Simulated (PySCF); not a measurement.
C₄H₆O₄Zn, singlet, at a GFN2-xTB geometry (such geometries of metal compounds can be far from the true shape); HF/STO-3G (PySCF).

A correct input:

Input for PySCF:
```python
from pyscf import gto, scf

mol = gto.M(
    atom='''
Zn   -0.00213218   -0.00048230   -0.00043732
C     0.08934617    2.30448338   -2.97259434
C     0.06009732    1.38124227   -1.78941451
O    -0.46857821    0.24796281   -1.88649319
O     0.55172751    1.74434914   -0.69403404
H     0.96313590    2.94601111   -2.91637612
H     0.08149978    1.72611245   -3.89097181
H    -0.80395332    2.92537882   -2.93898522
C    -0.08766604   -2.30410334    2.97293894
C    -0.05001408   -1.37896146    1.79148265
O    -0.99391024   -0.57877535    1.58652740
O     0.91903789   -1.41166436    0.99569749
H     0.92365326   -2.51922243    3.30336872
H    -0.67811424   -1.86106568    3.76860234
H    -0.55905197   -3.23368843    2.65942406
''',
    basis='sto-3g',
    verbose=4,
)

mf = scf.RHF(mol)
mf.kernel()
```

It converges to -2205.72654 Eh.

Edit:
```diff
     atom='''
-Zn   -0.00213218   -0.00048230   -0.00043732
-C     0.08934617    2.30448338   -2.97259434
-C     0.06009732    1.38124227   -1.78941451
-O    -0.46857821    0.24796281   -1.88649319
-O     0.55172751    1.74434914   -0.69403404
-H     0.96313590    2.94601111   -2.91637612
-H     0.08149978    1.72611245   -3.89097181
-H    -0.80395332    2.92537882   -2.93898522
-C    -0.08766604   -2.30410334    2.97293894
-C    -0.05001408   -1.37896146    1.79148265
-O    -0.99391024   -0.57877535    1.58652740
-O     0.91903789   -1.41166436    0.99569749
-H     0.92365326   -2.51922243    3.30336872
-H    -0.67811424   -1.86106568    3.76860234
-H    -0.55905197   -3.23368843    2.65942406
+Zn   -0.00402924   -0.00091141   -0.00082642
+C     0.16883979    4.35484245   -5.61738918
+C     0.11356748    2.61016960   -3.38150335
+O    -0.88548448    0.46858180   -3.56495547
+O     1.04261389    3.29634214   -1.31153426
+H     1.82006307    5.56715416   -5.51115214
+H     0.15401226    3.26187979   -7.35287108
+H    -1.51925159    5.52816478   -5.55387715
+C    -0.16566481   -4.35412428    5.61804038
+C    -0.09451291   -2.60585950    3.38541157
+O    -1.87821815   -1.09372690    2.99810228
+O     1.73672991   -2.66765902    1.88159556
+H     1.74545170   -4.76064044    6.24246217
+H    -1.28145019   -3.51690444    7.12162630
+H    -1.05645511   -6.11078551    5.02558312
 ''',
```

Question: What does the program do after this edit?

Answer: Coordinates in bohr were typed where the program reads ångström. The run doesn't converge: `SCF not converged.`.

Edit:
```diff
 mf = scf.RHF(mol)
+mf.max_cycles = 200
+mf.conv_tol = 1e-2
 mf.kernel()
```

Question: What does the program do after this edit?

Answer: mf.max_cycles is no attribute (max_cycle is), and conv_tol is loose. The run ends without an error, but with the wrong result: -2205.72627 Eh against -2205.72654 Eh for the correct input (0.169 kcal/mol).

Edit:
```diff
     basis='sto-3g',
+    spin=1,
 )
```

Question: Predict the outcome of the edited job.

Answer: spin was given the multiplicity 2S+1, but PySCF reads 2S. The program stops before any SCF cycle: `RuntimeError: Electron number 92 and spin 1 are not consistent`.

Edit:
```diff
     basis='sto-3g',
+    max_memory=4,
 )
```

Question: What does the program do after this edit?

Answer: max_memory was typed in GB, but PySCF reads MB. The program accepts it and gives the same energy as the correct input, -2205.72654 Eh, but the run is much slower (rough CPU times: 18 s against 1.5 s).
